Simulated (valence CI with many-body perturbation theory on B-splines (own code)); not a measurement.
No XL: key properties

Level of theory: configuration interaction combined with many-body perturbation theory (CI+MBPT): three valence electrons over a frozen Dirac-Fock core [Kr] 4d10 4f14, radial functions for each j: 9 s, 9 p, 8 d, 6 f, 3 g, 1 h, with the one-electron correlation potential Σ1 (screened to all orders), the two-electron term Σ2, the three-electron term Σ3, Breit, model QED; selected single and double excitations, second order for the rest, scaled by the run's own slope (own B-spline code, finite nucleus).

The last digits are not significant, and no measured levels were compared; by estimate large intervals hold to a few tenths of a per cent, small ones and those within an open d or f shell to about a per cent. The list stops below the first excitations out of the core.

Levels are named by their leading jj configuration (3d3/2^4 stands for four electrons in 3d with j = 3/2), which in mixed levels can hold well under half, so a name can repeat and another be missing.

Rates and lifetimes use the calculated energies. Strong lines usually hold to 10 to 20 %, long lifetimes can be off by a factor of two.

Task: What is the ground level?

Result: (5s^2 5p1/2) J=1/2, composition 100 % 5s2.5p 2P°, g = 0.660.

Task: How well does LS coupling describe the low levels?

Result: Among the lowest 7 levels the leading LS term, summed over configurations, holds 76 % on average. For single configurations the figures are 76 % in LS and 99 % in jj coupling. Terms mix most in the J = 1/2 level at 89.44 eV, where the leading one holds 51 %.

Task: What is the ionisation energy?

Result: 1567.3 eV; NIST lists 1550 ± 80 eV (theoretical).

Task: Among levels below 279.49 eV, which E1 lines absorb most strongly from the ground level?

Result: to (5s 5p1/2 5p3/2) J=3/2 at 5.200 nm, f = 0.825; to (5s 5p1/2 5p3/2) J=1/2 at 5.184 nm, f = 0.636; to (5s 5p1/2^2) J=1/2 at 13.86 nm, f = 0.129.

Task: Name the longest-lived excited levels whose lifetime is computed, and their main decay.

Result: (5s^2 5p3/2) J=3/2 at 144.67 eV lives 24.8 ns, mostly by E1 to (5s 5p1/2^2) J=1/2.

The calculation behind this took 97 s of wall time on one thread of Arm Neoverse V1. The host was shared with other jobs.
